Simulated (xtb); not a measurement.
xtb input (GFN1-xTB):

```bash
xtb mol.xyz --gfn 1 --sp --chrg 1 --uhf 1
```
mol.xyz:
```
2

In    -0.00000000    -0.00000000    -0.30051582
F      0.00000000     0.00000000     1.63614168
```

Output:

```
-----------------------------------------------------------
     |                   =====================                   |
     |                           x T B                           |
     |                   =====================                   |
     |                         S. Grimme                         |
     |          Mulliken Center for Theoretical Chemistry        |
     |                    University of Bonn                     |
      -----------------------------------------------------------

   xtb is free software: you can redistribute it and/or modify it under
   the terms of the GNU Lesser General Public License as published by
   the Free Software Foundation, either version 3 of the License, or
   (at your option) any later version.

   xtb is distributed in the hope that it will be useful,
   but WITHOUT ANY WARRANTY; without even the implied warranty of
   MERCHANTABILITY or FITNESS FOR A PARTICULAR PURPOSE.  See the
   GNU Lesser General Public License for more details.

   Cite this work as:
   * C. Bannwarth, E. Caldeweyher, S. Ehlert, A. Hansen, P. Pracht,
     J. Seibert, S. Spicher, S. Grimme, WIREs Comput. Mol. Sci., 2020, 11,
     e01493. DOI: 10.1002/wcms.1493

   for GFN2-xTB:
   * C. Bannwarth, S. Ehlert and S. Grimme., J. Chem. Theory Comput., 2019,
     15, 1652-1671. DOI: 10.1021/acs.jctc.8b01176
   for GFN1-xTB:
   * S. Grimme, C. Bannwarth, P. Shushkov, J. Chem. Theory Comput., 2017,
     13, 1989-2009. DOI: 10.1021/acs.jctc.7b00118
   for GFN0-xTB:
   * P. Pracht, E. Caldeweyher, S. Ehlert, S. Grimme, ChemRxiv, 2019, preprint.
     DOI: 10.26434/chemrxiv.8326202.v1
   for GFN-FF:
   * S. Spicher and S. Grimme, Angew. Chem. Int. Ed., 2020, 59, 15665-15673.
     DOI: 10.1002/anie.202004239

   for ALPB and GBSA implicit solvation:
   * S. Ehlert, M. Stahn, S. Spicher, S. Grimme, J. Chem. Theory Comput.,
     2021, 17, 4250-4261. DOI: 10.1021/acs.jctc.1c00471

   for ddCOSMO and CPCM-X implicit solvation:
   * M. Stahn, S. Ehlert, S. Grimme, J. Phys. Chem. A,
     2023, XX, XXXX-XXXX. DOI: 10.1021/acs.jpca.3c04382

   for DFT-D4:
   * E. Caldeweyher, C. Bannwarth and S. Grimme, J. Chem. Phys., 2017,
     147, 034112. DOI: 10.1063/1.4993215
   * E. Caldeweyher, S. Ehlert, A. Hansen, H. Neugebauer, S. Spicher,
     C. Bannwarth and S. Grimme, J. Chem. Phys., 2019, 150, 154122.
     DOI: 10.1063/1.5090222
   * E. Caldeweyher, J.-M. Mewes, S. Ehlert and S. Grimme, Phys. Chem. Chem. Phys.
     2020, 22, 8499-8512. DOI: 10.1039/D0CP00502A

   for sTDA-xTB:
   * S. Grimme and C. Bannwarth, J. Chem. Phys., 2016, 145, 054103.
     DOI: 10.1063/1.4959605

   in the mass-spec context:
   * V. Asgeirsson, C. Bauer and S. Grimme, Chem. Sci., 2017, 8, 4879.
     DOI: 10.1039/c7sc00601b
   * J. Koopman and S. Grimme, ACS Omega 2019, 4, 12, 15120-15133.
     DOI: 10.1021/acsomega.9b02011

   for metadynamics refer to:
   * S. Grimme, J. Chem. Theory Comput., 2019, 155, 2847-2862
     DOI: 10.1021/acs.jctc.9b00143

   for SPH calculations refer to:
   * S. Spicher and S. Grimme, J. Chem. Theory Comput., 2021, 17, 1701-1714
     DOI: 10.1021/acs.jctc.0c01306

   for ONIOM refer to:
   * C. Plett, A. Katbashev, S. Ehlert, S. Grimme, M. Bursch,
     Phys. Chem. Chem. Phys., 2023, 25, 17860-17868. DOI: 10.1039/D3CP02178E

   for DIPRO refer to:
   * J. Kohn, N. Gildemeister, S. Grimme, D. Fazzi, A. Hansen,
     J. Chem. Phys., 2023, just accepted.

   for PTB refer to:
   * S. Grimme, M. Mueller, A. Hansen, J. Chem. Phys., 2023, 158, 124111.
     DOI: 10.1063/5.0137838

   with help from (in alphabetical order)
   P. Atkinson, C. Bannwarth, F. Bohle, G. Brandenburg, E. Caldeweyher
   M. Checinski, S. Dohm, S. Ehlert, S. Ehrlich, I. Gerasimov, C. Hölzer
   A. Katbashev, J. Kohn, J. Koopman, C. Lavigne, S. Lehtola, F. März, M. Müller,
   F. Musil, H. Neugebauer, J. Pisarek, C. Plett, P. Pracht, F. Pultar,
   J. Seibert, P. Shushkov, S. Spicher, M. Stahn, M. Steiner, T. Strunk,
   J. Stückrath, T. Rose, and J. Unsleber

   ID    Z sym.   atoms
    1   49 In     1
    2    9 F      2

           -------------------------------------------------
          |                Calculation Setup                |
           -------------------------------------------------

           -------------------------------------------------
          |                 G F N 1 - x T B                 |
           -------------------------------------------------

        Reference                      10.1021/acs.jctc.7b00118
      * Hamiltonian:
        H0-scaling (s, p, d)           1.850000    2.250000    2.000000
        zeta-weighting                 0.000000
      * Dispersion:
        s8                             2.400000
        a1                             0.630000
        a2                             5.000000
        s9                             0.000000
      * Repulsion:
        kExp                           1.500000
        rExp                           1.000000
      * Coulomb:
        alpha                          2.000000
        third order                    atomic
        anisotropic                    false
      * Halogen bond correction:
        rad-scale                      1.300000
        damping                        0.440000

          ...................................................
          :                      SETUP                      :
          :.................................................:
          :  # basis functions                  14          :
          :  # atomic orbitals                  13          :
          :  # shells                            5          :
          :  # electrons                         9          :
          :  # halogen bonds                     0          :
          :  max. iterations                   250          :
          :  Hamiltonian                  GFN1-xTB          :
          :  restarted?                      false          :
          :  GBSA solvation                  false          :
          :  PC potential                    false          :
          :  electronic temp.          300.0000000     K    :
          :  accuracy                    1.0000000          :
          :  -> integral cutoff          0.2500000E+02      :
          :  -> integral neglect         0.1000000E-07      :
          :  -> SCF convergence          0.1000000E-05 Eh   :
          :  -> wf. convergence          0.2000000E-04 e    :
          :  Broyden damping             0.4000000          :
          :  net charge                          1          :
          :  unpaired electrons                  1          :
          ...................................................

 iter      E             dE          RMSdq      gap      omega  full diag
   1     -6.1572460 -0.615725E+01  0.468E+00    9.24       0.0  T
   2     -6.1629449 -0.569884E-02  0.267E+00   10.19       1.0  T
   3     -6.1622654  0.679450E-03  0.144E+00    9.55       1.0  T
   4     -6.1647385 -0.247312E-02  0.110E-02    9.92       6.4  T
   5     -6.1647385  0.670959E-07  0.865E-03    9.92       8.2  T
   6     -6.1647385 -0.668892E-07  0.374E-04    9.92     189.1  T
   7     -6.1647385 -0.266884E-09  0.993E-07    9.92   71228.0  T
   8     -6.1647385 -0.621725E-14  0.114E-06    9.92   62152.6  T

   *** convergence criteria satisfied after 8 iterations ***

         #    Occupation            Energy/Eh            Energy/eV
      -------------------------------------------------------------
         1        2.0000           -1.0961170             -29.8269
         2        2.0000           -0.8809167             -23.9710
         3        2.0000           -0.7946250             -21.6228
         4        2.0000           -0.7946250             -21.6228
         5        1.0000           -0.7486703             -20.3724 (HOMO)
         6                         -0.3841677             -10.4537 (LUMO)
         7                         -0.3841677             -10.4537
         8                         -0.3841040             -10.4520
         9                         -0.3841040             -10.4520
        10                         -0.3756506             -10.2220
       ...                                ...                  ...
        13                         -0.1533590              -4.1731
      -------------------------------------------------------------
                  HL-Gap            0.3645027 Eh            9.9186 eV
             Fermi-level           -0.6688750 Eh          -18.2010 eV

 SCC (total)                   0 d,  0 h,  0 min,  0.002 sec
 SCC setup                      ...        0 min,  0.000 sec (  4.248%)
 Dispersion                     ...        0 min,  0.000 sec (  2.810%)
 classical contributions        ...        0 min,  0.000 sec (  1.280%)
 integral evaluation            ...        0 min,  0.001 sec ( 20.899%)
 iterations                     ...        0 min,  0.001 sec ( 46.496%)
 molecular gradient             ...        0 min,  0.000 sec ( 16.004%)
 printout                       ...        0 min,  0.000 sec (  7.589%)

         :::::::::::::::::::::::::::::::::::::::::::::::::::::
         ::                     SUMMARY                     ::
         :::::::::::::::::::::::::::::::::::::::::::::::::::::
         :: total energy              -6.162232759959 Eh    ::
         :: gradient norm              0.017863307701 Eh/a0 ::
         :: HOMO-LUMO gap              9.918622080191 eV    ::
         ::.................................................::
         :: SCC energy                -6.164738539428 Eh    ::
         :: -> electrostatic           0.108855630329 Eh    ::
         :: repulsion energy           0.002681383316 Eh    ::
         :: dispersion energy         -0.000175603848 Eh    ::
         :: halogen bond corr.         0.000000000000 Eh    ::
         :: add. restraining           0.000000000000 Eh    ::
         :: total charge               1.000000000031 e     ::
         :::::::::::::::::::::::::::::::::::::::::::::::::::::

           -------------------------------------------------
          |                Property Printout                |
           -------------------------------------------------

    * Orbital Energies and Occupations

         #    Occupation            Energy/Eh            Energy/eV
      -------------------------------------------------------------
         1        2.0000           -1.0961170             -29.8269
         2        2.0000           -0.8809167             -23.9710
         3        2.0000           -0.7946250             -21.6228
         4        2.0000           -0.7946250             -21.6228
         5        1.0000           -0.7486703             -20.3724 (HOMO)
         6                         -0.3841677             -10.4537 (LUMO)
         7                         -0.3841677             -10.4537
         8                         -0.3841040             -10.4520
         9                         -0.3841040             -10.4520
        10                         -0.3756506             -10.2220
        11                         -0.3621050              -9.8534
        12                         -0.3621050              -9.8534
        13                         -0.1533590              -4.1731
      -------------------------------------------------------------
                  HL-Gap            0.3645027 Eh            9.9186 eV
             Fermi-level           -0.6688750 Eh          -18.2010 eV

  Mulliken/CM5 charges         n(s)   n(p)   n(d)
     1In    1.04320  1.07614   1.711  0.228  0.017
     2F    -0.04320 -0.07614   1.868  5.175  0.000

Wiberg/Mayer (AO) data.
largest (>0.10) Wiberg bond orders for each atom

 ---------------------------------------------------------------------------
     #   Z sym  total        # sym  WBO       # sym  WBO       # sym  WBO
Note: The following floating-point exceptions are signalling: IEEE_DENORMAL
normal termination of xtb
 ---------------------------------------------------------------------------
     1  49 In   0.833 --     2 F    0.833
     2   9 F    0.833 --     1 In   0.833
 ---------------------------------------------------------------------------

Topologies differ in total number of bonds
Writing topology from bond orders to xtbtopo.mol

 dipole moment from electron density (au)
     X       Y       Z
  -0.0000  -0.0000  -0.8892  total (Debye):    2.260

           -------------------------------------------------
          | TOTAL ENERGY               -6.162232759959 Eh   |
          | GRADIENT NORM               0.017863307701 Eh/α |
          | HOMO-LUMO GAP               9.918622080191 eV   |
           -------------------------------------------------

------------------------------------------------------------------------
------------------------------------------------------------------------
 total:
 SCF:
```
